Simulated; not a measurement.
## BH7N2Si: structure from calculated spectroscopic constants

These gas-phase data were calculated for one isomer of BH7N2Si at PBE0-D3(BJ)/def2-SVP (harmonic, unscaled wavenumbers; equilibrium rotational constants with average atomic masses):

```
rotational constants            : 8.252, 3.753, 2.659 GHz
all wavenumbers above 1500 cm⁻¹ : 3747, 3746, 3630, 3629, 2196, 2195, 2194, 1604, 1598
```

Candidates:

(1) `NB(N)[SiH3]`, a singlet
(2) `NBN[SiH3]`, a singlet

**Question.** Which candidate do the data belong to?

**Answer.** Candidate (1). No mode falls between 2350 and 2900 cm⁻¹, where the B–H stretch of (2) would stand.

The same quantities for all candidates:

|  | rotational constants (GHz) | wavenumbers above 1500 cm⁻¹ | E above the lowest, PBE0-D3(BJ)/def2-SVP (kcal/mol) |
| --- | --- | --- | --- |
| (1) | 8.252, 3.753, 2.659 | 3747, 3746, 3630, 3629, 2196, 2195, 2194, 1604, 1598 | 11.4 |
| (2) | 30.38, 2.361, 2.247 | 3756, 3644, 3606, 2599, 2264, 2216, 2204, 1603 | 0.0 |

Harmonic stretches to hydrogen usually lie a few per cent above observed fundamentals. Each candidate is one conformer. Programs: an electronic-structure code.

Time and hardware: 4 timed runs behind this (inputs of 11 atoms) needed 26 to 84 s of wall time each, on 2 threads of Arm Neoverse V2. Launch command: `dft run input.yaml --threads 2 --pin off --max-ram 4350MiB --events-out events.jsonl --progress --plain --runs-dir runs`. The hosts were shared, and the program was a development build.
